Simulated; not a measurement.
Neutral scandium, 21 electrons, occupied as [Ar] 3d1 4s2. All-electron calculation, non-relativistic Kohn-Sham, B86b exchange with PBE correlation, spin-polarised, spherical densities, point nucleus; open shells are filled with parallel spins first. Program: a radial shooting solver on a logarithmic mesh with Libxc functionals.

Normalised radial functions P(r) = r R(r), r in bohr:

r           4s up   3d up  3d down
0.006394   0.0308  0.0000   0.0000
0.00977    0.0437  0.0000   0.0000
0.01493    0.0595  0.0001   0.0001
0.02263    0.0753  0.0005   0.0004
0.03458    0.0852  0.0015   0.0015
0.05285    0.0760  0.0047   0.0046
0.08075    0.0317  0.0142   0.0139
0.1224    -0.0499  0.0387   0.0380
0.187     -0.1357  0.0973   0.0956
0.2858    -0.1336  0.2138   0.2100
0.4368     0.0248  0.3967   0.3894
0.6621     0.2244  0.5981   0.5866
1.012      0.2000  0.7188   0.7053
1.546     -0.1412  0.6599   0.6493
2.362     -0.4956  0.4713   0.4721
3.61      -0.5510  0.2663   0.2808
5.472     -0.3111  0.1057   0.1216
8.361     -0.0810  0.0233   0.0309
12.78     -0.0077  0.0022   0.0036

4s up: eigenvalue -4.284 eV, 3 radial nodes at r = 0.0968, 0.416, 1.33 bohr, <r> = 3.70 bohr, 90 % of the charge inside 5.55 bohr. 3d up: eigenvalue -3.670 eV, 0 radial nodes, <r> = 1.82 bohr, 90 % of the charge inside 3.27 bohr. 3d down (empty): eigenvalue -2.996 eV, 0 radial nodes, <r> = 1.89 bohr, 90 % of the charge inside 3.47 bohr.

Time and hardware: the calculation behind this took 0.14 s of wall time on one thread (processor not recorded).
